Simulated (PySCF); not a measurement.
C6H12F (doublet state).
Cartesian coordinates in Å at the GFN2-xTB level; atoms count from 1:
```
atom  x, y, z in Å
C1     0.6331   -0.6925    1.5169
C2     0.7315    0.3231    0.4610
C3     1.9827    0.1271   -0.4065
F4     0.8645    1.5797    1.0662
C5    -0.5561    0.4256   -0.4183
C6    -0.7910   -0.8284   -1.2518
C7    -1.7679    0.7166    0.4644
H8     0.4303   -0.3985    2.5263
H9     0.7824   -1.7262    1.2828
H10    1.9769    0.8263   -1.2391
H11    2.0288   -0.8894   -0.7817
H12    2.8628    0.3180    0.2029
H13   -0.3993    1.2784   -1.0880
H14   -1.7056   -0.7107   -1.8291
H15   -0.9044   -1.6990   -0.6107
H16    0.0253   -1.0073   -1.9459
H17   -1.5839    1.5884    1.0870
H18   -2.6416    0.9119   -0.1535
H19   -1.9784   -0.1337    1.1097
```

The hyperfine couplings belong to this conformer and change with its torsions.

The species is `[CH2][C@](C)(F)C(C)C` [radical].

The calculation used PySCF, UKS B3LYP, pcH-1 on C F H, non-relativistic, mean-field spin-orbit, GIAO. The structure is a single GFN2-xTB conformer in the gas phase; no vibrational or solvent corrections. A GFN2-xTB geometry isn't a minimum of the functional, and hyperfine couplings can be far from their values at a DFT geometry. Stability of the SCF solution: not tested.

**Question.** Predict the first-order ENDOR lines of C1, C5, C3, C2, C7, C6, F4, H8/H9, H13 and H10/H11/H12 under fast tumbling at B = 348.7 mT (X band).

**Answer.** ν± = |νn ± a/2|, one line for each electron-spin manifold; νn = |g_N| × 7.62259 MHz/T × B.

```csv
nuclei,isotope,g_N,νn (MHz),a_iso (MHz),lower line (MHz),upper line (MHz)
C1,13C,1.4048,3.73,87.39,39.96,47.43
C5,13C,1.4048,3.73,49.28,20.90,28.37
C3,13C,1.4048,3.73,44.67,18.60,26.07
C2,13C,1.4048,3.73,-35.03,13.78,21.25
C7,13C,1.4048,3.73,3.70,1.88,5.58
C6,13C,1.4048,3.73,0.55,3.46,4.01
F4,19F,5.2577,13.98,13.58,7.19,20.76
H8/H9,1H,5.5857,14.85,-64.08,17.19,46.89
H13,1H,5.5857,14.85,6.42,11.63,18.06
H10/H11/H12,1H,5.5857,14.85,2.15,13.77,15.92
```

The rows for 13C, of low natural abundance, apply to labelled samples.

**Question.** Which pairs are centred on the nuclear Larmor frequency, and which on half the coupling?

**Answer.** Centred on νn, since |a| < 2νn: C7, C6, F4, H13 and H10/H11/H12. Centred on |a|/2 and split by 2νn: C1, C5, C3, C2 and H8/H9.

Means are taken over nuclei equivalent by connectivity, which assumes that they swap fast. The three 1H nuclei of mean +2.1 MHz run from -2.5 to 10.6 MHz in the frozen geometry.

The PySCF run behind this (19 atoms in its input) took 86 s of wall time on one thread of Arm Neoverse V2, with a peak memory of 0.97 GiB. The host was shared, so the time is rough.
